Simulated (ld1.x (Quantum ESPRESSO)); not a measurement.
## An odd input for ld1.x (Quantum ESPRESSO) 7.5 (neptunium (Np))

Command:

```bash
ld1.x < Np.in > Np.out
```

Input:

```
&input
   title='Np', zed=93., rel=1, dft='PZ', iswitch=3,
   config='[Rn] 5f4 6d1 7s0.5 7p0',
   nld=4, rlderiv=4.45, eminld=-3.0, emaxld=5.0, deld=0.02
 /
 &inputp
   pseudotype=2, tm=.false., lloc=1,
   nlcc=.true., new_core_ps=.true., rcore=0.70,
   file_pseudopw='Np.UPF', file_wfcaegen='ae.wfc', file_wfcncgen='nc.wfc', file_beta='beta', file_chi='chi'
 /
4
7S  1  0   0.50   0.00  3.25  3.25  0.0
6D  3  2   1.00   0.00  4.10  4.10  0.0
5F  4  3   4.00   0.00  1.05  1.05  0.0
7P  2  1   0.00   0.00  3.60  3.60  0.0
 &test
   configts(1)='5f4 6d1 7s0.5 7p0'
 /
```

Output (end):

```
     normalization and overlap integrals

     s(1S/1S) =  1.000000  <r> =   0.0134  <r2> =    0.0003  r(max) =   0.0080
     s(2S/2S) =  1.000000  <r> =   0.0564  <r2> =    0.0038  r(max) =   0.0476
     s(2P/2P) =  1.000000  <r> =   0.0527  <r2> =    0.0034  r(max) =   0.0410
     s(3S/3S) =  1.000000  <r> =   0.1455  <r2> =    0.0243  r(max) =   0.1343
     s(3P/3P) =  1.000000  <r> =   0.1500  <r2> =    0.0261  r(max) =   0.1377
     s(4S/4S) =  1.000000  <r> =   0.3147  <r2> =    0.1117  r(max) =   0.2989
     s(4P/4P) =  1.000000  <r> =   0.3397  <r2> =    0.1310  r(max) =   0.3222
     s(3D/3D) =  1.000000  <r> =   0.1365  <r2> =    0.0218  r(max) =   0.1127
     s(5S/5S) =  1.000000  <r> =   0.6521  <r2> =    0.4753  r(max) =   0.6172
     s(5P/5P) =  1.000000  <r> =   0.7353  <r2> =    0.6067  r(max) =   0.6907
     s(4D/4D) =  1.000000  <r> =   0.3522  <r2> =    0.1427  r(max) =   0.3222
     s(6S/6S) =  1.000000  <r> =   1.4337  <r2> =    2.2958  r(max) =   1.3066
     s(5D/5D) =  1.000000  <r> =   0.8617  <r2> =    0.8432  r(max) =   0.7826
     s(4F/4F) =  1.000000  <r> =   0.3474  <r2> =    0.1411  r(max) =   0.2808
     s(6P/6P) =  1.000000  <r> =   1.7733  <r2> =    3.5366  r(max) =   1.5760
     s(5F/5F) =  1.000000  <r> =   1.3883  <r2> =    2.3829  r(max) =   1.0176
     s(6D/6D) =  1.000000  <r> =   2.7970  <r2> =    9.0137  r(max) =   2.2931
     s(7S/7S) =  1.000000  <r> =   3.5435  <r2> =   13.9920  r(max) =   3.1737
     s(7P/7P) =  1.000000  <r> =   4.6027  <r2> =   23.6237  r(max) =   4.1783

     ------------------------ End of All-electron run ------------------------

     --------------------- Generating NC pseudopotential ---------------------

      Generating local pot.: lloc=1, matching radius rcloc =   3.6000

      Computing core charge for nlcc:

       r > 0.71 : true rho core
      Core charge pseudized with two Bessel functions
      Integrated core pseudo-charge :  37.16
     Message from routine compute phi:
     negative determinant

      ld=  -0.016687 f2ae -0.360221 faenor  0.404363
           0        1294        1293   101.23054170707820

 %%%%%%%%%%%%%%%%%%%%%%%%%%%%%%%%%%%%%%%%%%%%%%%%%%%%%%%%%%%%%%%%%%%%%%%%%%%%%%
     Error in routine compute_chi (1):
     n is too large
 %%%%%%%%%%%%%%%%%%%%%%%%%%%%%%%%%%%%%%%%%%%%%%%%%%%%%%%%%%%%%%%%%%%%%%%%%%%%%%

     stopping ...
```

Problem. This input was made by a single change from one that runs to its end. What was changed?

Solution. The change: tm switched. The program stops during the generation: "compute_chi: n is too large".

Timing: of two timed runs behind this (1 unconverged or failed), the shorter lasted 0.2 s of wall time and the longer 3.9 s, on one thread (processor not recorded).
